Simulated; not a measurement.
Reactions of `BCS[SiH2]F`.

Program: an electronic-structure code. Geometries: PBE0-D4/def2-TZVP. ΔE: electronic, gas phase. CBS: MP2 limit from def2 TZ/QZ plus the TZ coupled-cluster correction, frozen cores. This one scheme is used for every species. Each species was taken in one conformer, which may not be the lowest.

Problem. Order these by ΔE at CCSD(T)/CBS, lowest first. (Estimate.)
A. `BCS[SiH2]F` + `[SiH3]P` → `F[SiH2]P[SiH3]` + `BCS`
B. `BCS[SiH2]F` + `O[Si](O)(O)O` → `O[Si](O)(O)O[SiH2]F` + `BCS`
C. `BCS[SiH2]F` + HCl → `F[SiH2]Cl` + `BCS`
D. `BCS[SiH2]F` + `O[SiH2][SiH2]CF` → `O[SiH2][SiH2][SiH2]F` + `BCSCF`
E. `BCS[SiH2]F` + `BNC` → `BN(C)[SiH2]F` + `BCS`
F. `BCS[SiH2]F` + `N[SiH](O)F` → `O[SiH](F)N[SiH2]F` + `BCS`

Solution. B (-59.2 kJ/mol), C (-34.3 kJ/mol), F (-6.8 kJ/mol), E (+14.0 kJ/mol), A (+42.8 kJ/mol), D (+70.3 kJ/mol).

Largest T1 diagnostic: 0.013, for `[SiH3]P`.

Wall-clock times of runs on species here: PBE0-D4/def2-TZVP vibrational analysis (9 runs), 1.5 s to 4.1 min each. They ran on 2 to 4 threads of various AMD EPYC and Arm Neoverse processors (where recorded). Some shared hosts; development build.
